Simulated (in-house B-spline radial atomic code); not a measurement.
Ionising neutral astatine with different functionals

Computed with a B-spline radial code for spherical atoms: scalar-relativistic (spin-free X2C) Hamiltonian, Fermi nucleus of rms radius 5.53912 fm, spin-polarised at highest spin, spherical fractional occupations for the functionals, and exact exchange of hybrids averaged over the configuration. The ionisation energy is the difference of two self-consistent energies, [Xe] 4f14 5d10 6s2 6p5 → [Xe] 4f14 5d10 6s2 6p4, without Breit or QED terms; ε is the level of the shell that loses the electron (its least bound occupied spin orbital). There is no spin-orbit coupling in this Hamiltonian.

```tsv
method	rung	ΔSCF (eV)	-ε(6p) (eV)
PBE0	global hybrid	9.99	7.43
B3LYP	global hybrid	10.09	7.27
TPSSh	global hybrid	10.00	6.83
M06-2X	global hybrid	?	?
BHandHLYP	global hybrid	9.93	8.37
r2SCAN0	global hybrid	?	?
B97-1	global hybrid	9.93	7.17
HSE06	range-separated hybrid	10.02	7.04
wB97X	range-separated hybrid	10.00	9.65
CAM-B3LYP	range-separated hybrid	10.08	8.75
LC-wPBE	range-separated hybrid	9.99	10.01
```

(1) What does r2SCAN0 give?

(2) What does M06-2X give?

(3) Among the functionals, which spreads more, the ΔSCF values or the orbital energies?

(4) How do they compare with the NIST value?

Answers

(1) ΔSCF 10.04 eV, and -ε(6p) = 7.55 eV.

(2) ΔSCF 9.67 eV, and -ε(6p) = 8.64 eV.

(3) The orbital energies: ΔSCF values span about 0.42 eV and the orbital energies 3.18 eV; here energy differences depend much less on the functional than eigenvalues do.

(4) NIST lists 9.318 eV (measured, ground level to ground level). Errors run from +0.35 to +0.78 eV; M06-2X is closest (+0.35 eV), but part of that can be cancellation, since the calculations leave out spin-orbit coupling, Breit-QED terms, multiplet and fine-structure energies.

Timing: 11 timed runs behind this needed 1.3 to 11 s of wall time each (median 1.7 s), on one thread (processor not recorded).
